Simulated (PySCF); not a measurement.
# Vertical excitation energies

Species: C3H3F2NSi.
SMILES: `C(/C#N)(=C(\[SiH3])F)F`

Computed, not measured: TDDFT wB97X-D/def2-SVPD, vertical, gas phase, core orbitals frozen in the response in PySCF 2.14.0, density-fitted response routines. Geometry: GFN2-xTB; no solvent, vibrations or thermal averaging.

Question: What does the calculation give for the low-lying excited states?

Answer: 

| state | E (eV) | E (hartree) | f | symmetry | main configurations (H = HOMO, L = LUMO) |
| --- | --- | --- | --- | --- | --- |
| S1 | 5.82 | 0.2137 | 0.0000 | – | H→L+1 (93%) |
| S2 | 5.84 | 0.2145 | 0.436 | A′ | H→L (95%) |
| S3 | 6.73 | 0.2473 | 0.0032 | A″ | H-1→L (90%) |
| S4 | 7.14 | 0.2622 | 0.0040 | A″ | H-2→L (63%), H-4→L (20%) |
| S5 | 7.47 | 0.2747 | 0.0003 | – | H→L+2 (81%) |
| S6 | 7.72 | 0.2836 | 0.042 | A′ | H-5→L (55%), H-2→L+1 (11%), H-1→L+1 (10%) |
| S7 | 7.81 | 0.2871 | 0.0000 | – | H→L+3 (37%), H→L+4 (29%), H-5→L+1 (14%) |
| S8 | 8.11 | 0.2980 | 0.0010 | – | H-6→L (24%), H→L+3 (21%), H-5→L+1 (16%) |

Triplets, Tamm–Dancoff:

| state | E (eV) | λ (nm) | main configurations (H = HOMO, L = LUMO) |
| --- | --- | --- | --- |
| T1 | 3.43 | 361.2 | H→L (95%) |
| T2 | 5.51 | 225.0 | H→L+1 (89%) |
| T3 | 6.23 | 199.0 | H-5→L (35%), H-2→L+1 (15%), H-1→L+1 (14%) |

The lowest singlet lies at 5.82 eV (213 nm, ultraviolet) and is dark (f under 0.0005); its leading configuration is HOMO→LUMO+1 (93%). The strongest level in the table is S2 at 5.84 eV (212 nm, f = 0.436). Löwdin shares by element: HOMO carbon 50% or more, nitrogen 14%, fluorine 12% or more (atoms not listed hold the other 25%); LUMO carbon 61%, nitrogen 16% (atoms not listed hold the other 24%). Of the 8 states listed, 2 reach f = 0.01 and 3 stay under 0.0005. The listed states span 2.29 eV, and the widest gap between neighbours is 0.89 eV (S2 to S3). Weighted by f, the mean energy of these states is 6.02 eV. Symmetry labels in Cs follow from the direction of the transition dipole and are given only for states with f of 0.002 or more. Singlets were solved by full linear response, triplets in the Tamm–Dancoff approximation.

Time: 29 s wall; peak memory 0.72 GiB. Hardware: an Arm Neoverse V1 with one thread, shared host.
